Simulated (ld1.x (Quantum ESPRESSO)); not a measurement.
## thorium (Th), TM: configuration errors across variants

- Element: thorium (Th)
- Generator: ld1.x (Quantum ESPRESSO) 7.5
- Type: norm-conserving Troullier–Martins (Kleinman–Bylander form)
- Functional: PBE
- Relativity: scalar-relativistic
- Frozen core: [Rn]
- Valence charge: 4
- Reference configuration: 5f0 6d2 7s1 7p0 (charge +1)
- Partial waves: 7s (bound): rc 3.40 bohr; 7p (bound, empty): rc 3.35 bohr; 6d (bound): rc 2.50 bohr; 5f (bound, empty): rc 1.35 bohr
- Local potential: all-electron potential smoothed inside 2.65 bohr (lloc = -2)
- Core correction: Bessel-smoothed model core inside 0.85 bohr

All-electron excitation energies from the reference (eV): (1) 5f0 6d2 7s2 7p0 -6.886; (2) 5f0 6d2 7s0 7p0 12.183; (3) 5f0 6d1 7s0 7p0 31.001; (4) 5f0 6d3 7s0 7p0 0.913; (5) 5f0 6d2 7s0 7p1 4.014.

Tests that are not counted but printed errors over 1 eV. “base”: 5f1 6d1 7s1 7p0 (solver errors, printed error -12.4 eV); 5f1 6d1 7s2 7p0 (solver errors, printed error -55.6 eV). “wave 7p (bound): rc 3.35 bohr becomes 7p (bound): rc 3.76 bohr”: 5f1 6d1 7s1 7p0 (solver errors, printed error -46.8 eV); 5f1 6d1 7s2 7p0 (solver errors, printed error -55.6 eV). “wave 6d (bound): rc 2.50 bohr becomes 6d (bound): rc 2.58 bohr”: 5f1 6d1 7s1 7p0 (solver errors, printed error -8.2 eV); 5f1 6d1 7s2 7p0 (solver errors, printed error -53.0 eV). “all radii but the core radius scaled by about 1.08 (s 3.66, p 3.60, d 2.70, f 1.46 bohr); local potential all-electron potential smoothed inside 2.86 bohr (lloc = -2)”: 5f1 6d1 7s2 7p0 (solver errors, printed error -57.4 eV); 5f0 6d2 7s2 7p0 (solver errors, printed error -56.0 eV); 1 more. “wave 7s (bound): rc 3.40 bohr becomes 7s (bound): rc 2.10 bohr”: 5f1 6d1 7s2 7p0 (solver errors, printed error -51.4 eV); 5f1 6d1 7s1 7p0 (solver errors, printed error -41.1 eV); 1 more.

2 further variants failed, have other tests or too few solved ones, and are left out.

A true bound ghost makes a file unfit for plane-wave use even where its test errors are small: the radial tests pick states by their node count and pass the ghost by. Where a test does run into it, the solver fails or the error is huge.

Errors AE − PS in meV (a dash: test not solved or not reliable):

```tsv
change	(1)	(2)	(3)	(4)	(5)	bound ghosts
base	-9.5	-23	-199	-45	-1.4	s, p
wave 7p (bound): rc 3.35 bohr becomes 7p (bound): rc 3.76 bohr	-9.5	-23	-199	-45	-1.6	s, p
wave 6d (bound): rc 2.50 bohr becomes 6d (bound): rc 2.58 bohr	-9.5	-23	-199	-45	-1.4	s, p
all radii but the core radius scaled by about 1.08 (s 3.66, p 3.60, d 2.70, f 1.46 bohr); local potential all-electron potential smoothed inside 2.86 bohr (lloc = -2)	–	-24	-203	-46	-6.6	s, p
local potential the p channel	-8.6	-31	-239	-51	-10	s
wave 7s (bound): rc 3.40 bohr becomes 7s (bound): rc 2.10 bohr	–	-123	-350	-117	-65	s, p
```

Task: Give the same row for: local potential all-electron potential smoothed inside 1.24 bohr (lloc = -2).

Result: -5.1, -23, -196, -44, -4.6; bound ghosts: s, p. Not counted: 5f1 6d1 7s1 7p0 (solver errors, printed error +3.2 eV); 5f1 6d1 7s2 7p0 (solver errors, printed error +10.9 eV).

Cost: 7 timed runs behind this took 3.6 to 7 s of wall time each (median 4.4 s), on one thread (processor not recorded).
